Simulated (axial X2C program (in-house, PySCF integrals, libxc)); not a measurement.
Curves of ClCmCl⁺ from open-shell CI on f6 s1

Calculated with an in-house all-electron X2C program for linear molecules (integrals from PySCF): two-component X2C with atomic mean-field Coulomb and Gaunt terms, basis Cl dyall-v3z, Cm dyall-v3z (cores contracted in-house). Orbitals come from Hartree–Fock averaged over the configuration Cm f6 s1; CI then distributes these electrons over the f, s shells of Cm.

Scan along the symmetric stretch (R is each bond); masses Cl 34.969 u, Cm 247.070 u, Cl 34.969 u. Energies in cm⁻¹ from the lowest point; levels are followed by energy order within each Ω. Lowest level at 2.419 Å: 100% f7.

```csv
R (Å),(1)Ω=7/2,(1)Ω=5/2,(1)Ω=3/2,(1)Ω=1/2
2.250,15035,15206,15336,15408
2.334,6827,6999,7129,7200
2.419,2092,2267,2398,2469
2.516,0,181,315,388
2.613,493,684,825,902
2.721,3179,3387,3541,3625
2.854,8538,8783,8966,9067
```

**Question.** Fit the curves (1)Ω=7/2, (1)Ω=5/2, (1)Ω=3/2, (1)Ω=1/2 near their minima.

**Answer.** From the open-shell CI curves, Te from the lowest:

```tsv
level	Te (cm⁻¹)	Re (Å)	ωe (cm⁻¹)
(1)Ω=7/2	0	2.542	346.6
(1)Ω=5/2	183	2.542	347.1
(1)Ω=3/2	319	2.541	347.5
(1)Ω=1/2	393	2.541	347.7
```

Without dynamic correlation distances can be off by several hundredths of an Å (long for ionic bonds, short for multiple bonds) and the wavenumbers are rough.

There is no dynamic correlation: spin–orbit spacings and, for f shells, spacings inside one term are the most reliable numbers, splittings between terms come out too wide, and energies between configurations are not reliable, so the lowest level need not be the ground state of the molecule. The lowest levels belong to f7, not to the averaged configuration, so orbitals and distance suit them less well. At most 4 roots were kept for each Ω > 0 (twice that for Ω = 0) within 2.2 eV of the lowest, so higher up levels can be missing between those listed; levels with Ω > 0 are doubly degenerate and listed once, Ω = 0 levels singly. The molecule was held linear; bending was not examined.

Cost: 9 timed runs behind this (inputs of 3 atoms) needed 9.1 s to 3.2 min of wall time each (median 11 s), on one thread of Intel Xeon Platinum 8259CL (Skylake/Cascade Lake). The hosts were shared, so the times are rough.
